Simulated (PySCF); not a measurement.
## C6H10O3Si: full NMR table

| Property | Result |
| --- | --- |
| Formula | C6H10O3Si |
| SMILES | CO[SiH](OC)c1ccco1 |
| InChI | InChI=1S/C6H10O3Si/c1-7-10(8-2)6-4-3-5-9-6/h3-5,10H,1-2H3 |
| Point group of the computed structure | C1 |
| Degrees of unsaturation | 3 |
| Carbon signals | 5 |
| Proton signals | 5 |

Atoms are numbered as in `[CH3:1][O:2][SiH:3]([O:4][CH3:5])[c:6]1[cH:7][cH:8][cH:9][o:10]1`; H(Xn) means a hydrogen on atom n.

In vacuum, single conformer, equivalent nuclei averaged, non-relativistic Hamiltonian. Coordinates at the GFN2-xTB level; shieldings: GIAO PBE0/pcSseg-1; PySCF.

Scale: 1H (σref 31.72) and 13C (σref 186.93) and 29Si (σref 349.16) against TMS; H2O for 17O (σref 336.08) (reference shieldings calculated alike).

| carbon | δC, type | δH (multiplicity) | HMBC from (2–3 bonds) | span of the C tensor (ppm) |
| --- | --- | --- | --- | --- |
| C1/C5 | 52.1, CH3 | 4.06 (s) | H(Si3) | 77 |
| C6 | 161.2, C | – | H(C9), H(C7), H(C8), H(Si3) | 156 |
| C7 | 127.1, CH | 7.07 (m) | H(C9), H(C8), H(Si3) | 194 |
| C8 | 116.0, CH | 6.69 (m) | H(C9), H(C7) | 184 |
| C9 | 152.2, CH | 7.73 (m) | H(C7), H(C8) | 151 |

Other nuclei:
```csv
atoms,nucleus,environment,δ (ppm),σ (ppm)
H(Si3),1H,"hydrogen on a silicon bonded to C, 2 O",5.22,26.49
Si3,29Si,"silicon bonded to C, 2 O, H",-47.3,396.5
O10,17O,aromatic ring oxygen,313.0,23.1
O2/O4,17O,"oxygen bonded to C, Si",21.8,314.3
```

Carbon types of the structure: 1 × C, 3 × CH, 2 × CH3, leaving 1 H on heteroatoms. δC 161.2: substituted aromatic carbon next to the ring oxygen. δC 152.2: aromatic CH next to the ring oxygen. δC 127.1, 116.0: aromatic CH. δC 52.1: methyl carbon bonded to O; the inductive effect lowers its shielding. δH 7.07, 6.69: hydrogen on an aromatic CH; ring-current deshielding.

Shifts are as computed. Against solution values, carbons near 30 ppm lie about +3 ppm off and those near 130 ppm about +5 ppm. Of 1211 compounds with measured shifts, 218 miss one by over three times the rms of a fit or turn the order of signals round; such compounds aren't used in these exercises. Unscaled 17O shifts of doubly bonded oxygen tend to come out too high, by tens of ppm or more. Experimental scales use liquid or dissolved standards, which lie at an offset from isolated H2O (liquid H2O: subtract about 36 ppm). Multiplicities follow the n + 1 count of equivalent neighbours, as no J values were calculated; m marks all less simple cases, F and P coupling included.

The PBE0/pcSseg-1 NMR shielding run behind this (20 atoms in its input) took 54 s of wall time on one thread of Arm Neoverse V1, with a peak memory of 1.1 GiB. The host was shared with other jobs.
